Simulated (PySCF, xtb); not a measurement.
C3H8OSi2, SMILES O[Si@@H]1CC=C[SiH2]1.

GFN2-xTB (xtb) at its own geometry gives an orbital gap of 3.47 eV and a dipole moment of 1.17 D.

The structure is a stationary point at B3LYP-D3(BJ)/def2-SVP. The structure was generated by enumeration; whether it is a known compound was not checked. Other conformers were not sampled.

### Question
What does CAM-B3LYP/def2-TZVP (PySCF) give? (The exact figures need the calculation; the answer reports its results.)

### Answer
gap 9.10 eV (levels -8.59 and 0.51 eV), dipole 1.45 D.
